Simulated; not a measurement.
cis-Pd(acnac)2 (C10H16N2O2Pd). The state is a singlet with charge 0. Geometry PBE-D4/def2-SVP; atoms count from 1.

```xyz
31

C    -0.090   -0.403   -2.960
C    -0.745   -1.040   -4.167
C     1.028    0.436   -3.138
C     1.739    1.097   -2.106
C     2.924    1.964   -2.477
C    -1.906   -1.248    1.934
C    -3.098   -2.145    2.190
C    -1.261   -0.623    3.019
C    -0.137    0.234    2.931
C     0.437    0.819    4.205
N     1.428    1.005   -0.820
N     0.456    0.558    1.789
O    -0.646   -0.707   -1.842
O    -1.587   -1.145    0.694
Pd   -0.049   -0.041   -0.025
H    -0.250   -0.763   -5.115
H    -0.730   -2.144   -4.055
H    -1.811   -0.740   -4.208
H     1.381    0.592   -4.166
H     3.103    1.970   -3.568
H     3.847    1.601   -1.978
H     2.761    3.012   -2.150
H     2.043    1.546   -0.201
H    -3.366   -2.201    3.261
H    -3.970   -1.774    1.613
H    -2.881   -3.165    1.814
H    -1.663   -0.816    4.022
H    -0.150    0.521    5.093
H     0.450    1.928    4.157
H     1.483    0.481    4.354
H     1.258    1.190    1.898
```

In the def2 sets Pd takes a core potential; there is no spin–orbit coupling. Single mean-field runs in def2-TZVP are fitted with def2-universal-jkfit. Another isomer (singlet) lies 0.13 eV lower at PBE0-D4/def2-TZVP; other spin states weren't run for this one.

Q: Estimate the Mulliken populations of the heavy atoms from the PBE0/def2-TZVP orbitals of the program.

A: 
| atom | charge (e) | d electrons |
| --- | --- | --- |
| C1 | 0.40 | – |
| C2 | -0.38 | – |
| C3 | -0.45 | – |
| C4 | 0.31 | – |
| C5 | -0.42 | – |
| C6 | 0.40 | – |
| C7 | -0.38 | – |
| C8 | -0.45 | – |
| C9 | 0.31 | – |
| C10 | -0.42 | – |
| N11 | -0.45 | – |
| N12 | -0.45 | – |
| O13 | -0.44 | – |
| O14 | -0.44 | – |
| Pd15 | 0.55 | 8.58 |
Mulliken values depend strongly on the basis.

Q: And the Mayer bond orders between heavy atoms (over 0.3)?

A: N11–Pd15 0.56 (1.98 Å); N12–Pd15 0.56 (1.98 Å); O13–Pd15 0.49 (2.03 Å); O14–Pd15 0.49 (2.03 Å); C1–C2 0.97 (1.51 Å); C1–C3 1.41 (1.41 Å); C1–O13 1.41 (1.29 Å); C3–C4 1.37 (1.42 Å); C4–C5 0.94 (1.52 Å); C4–N11 1.48 (1.33 Å); C6–C7 0.97 (1.51 Å); C6–C8 1.41 (1.41 Å); C6–O14 1.41 (1.29 Å); C8–C9 1.37 (1.42 Å); C9–C10 0.94 (1.52 Å); C9–N12 1.48 (1.33 Å).
